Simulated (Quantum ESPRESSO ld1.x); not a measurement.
Results of a calculation; reference values are marked as such.
Species: Cu II. Configuration: [Ar] 3d7.5 4p2.5 (fractional occupations, a model configuration).

Level of theory: scalar-relativistic Kohn-Sham, LDA (Slater exchange, Perdew-Wang correlation), spin-polarised, spherical densities, point nucleus; open shells are filled with parallel spins first (ld1.x of Quantum ESPRESSO 7.5).

Energy parts (eV):
part                      energy
total                  -44921.03
kinetic                 45573.55
electron-nucleus      -107476.53
Hartree                 18720.99
exchange-correlation    -1739.04

Orbitals (lengths in bohr, moments of r in powers of bohr):
\begin{tabular}{lrrr}
orbital & occ. & eigenvalue (eV) & <r> \\ \hline
1s up & 1 & -8863.204 & 0.05221 \\
1s down & 1 & -8863.072 & 0.05221 \\
2s up & 1 & -1092.659 & 0.2358 \\
2s down & 1 & -1090.858 & 0.2356 \\
2p up & 3 & -948.333 & 0.2068 \\
2p down & 3 & -946.900 & 0.2066 \\
3s up & 1 & -145.020 & 0.7036 \\
3s down & 1 & -141.818 & 0.7051 \\
3p up & 3 & -102.472 & 0.7327 \\
3p down & 3 & -99.312 & 0.7348 \\
3d up & 5 & -33.851 & 0.8453 \\
3d down & 2.5 & -30.681 & 0.8511 \\
4p up & 2.5 & -12.210 & 2.655 \\
4p down & 0 & -9.671 & 2.811 \\
\end{tabular}

The highest occupied level is 4p up at -12.210 eV. Spin moment in Bohr magnetons: 5. Summed over all electrons, <r^2> = 32.52 bohr^2, which gives a Langevin (diamagnetic) susceptibility term of -25.8 x 10^-6 cm^3/mol. The density falls to 0.001 e/bohr^3 at r = 4.28 bohr.

Run time: the run behind this took 0.68 s on one thread (processor not recorded).
